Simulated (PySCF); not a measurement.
**Trend along the halogens: MCd molecules**

PBE0 with double-zeta basis sets in PySCF, for the lowest determinant that a PBE0 search found; no spin–orbit coupling. De refers to high-spin ground-configuration atoms. A positive dipole means M(−)Cd(+).

```
 M       basis  state (unpaired electrons)  Re (Å)  ωe (cm⁻¹)  De (eV)  μ (D)
 F    def2-SVP               doublet (σ ↑)   1.985        538     2.32   3.21
Cl    def2-SVP               doublet (σ ↑)   2.368        323     1.95   3.26
Br  cc-pVDZ-PP               doublet (σ ↑)   2.499        219     1.63   3.16
 I    def2-SVP               doublet (σ ↑)   2.706        171     1.29   3.13
At    def2-SVP               doublet (σ ↑)   2.799        145     1.11   2.78
```

The shortest bond is that of CdF (1.985 Å), the longest that of CdAt (2.799 Å). CdF is bound most strongly (2.32 eV) and CdAt least (1.11 eV).

The rows differ in basis set, which adds steps of its own.

Down a group the atoms grow and get heavier, so bonds lengthen and wavenumbers fall; this series shows no clear exception.

Spin–orbit coupling is left out, which matters for elements this heavy, above all for dissociation energies. States were picked by a PBE0 search and need not be the measured ground states.
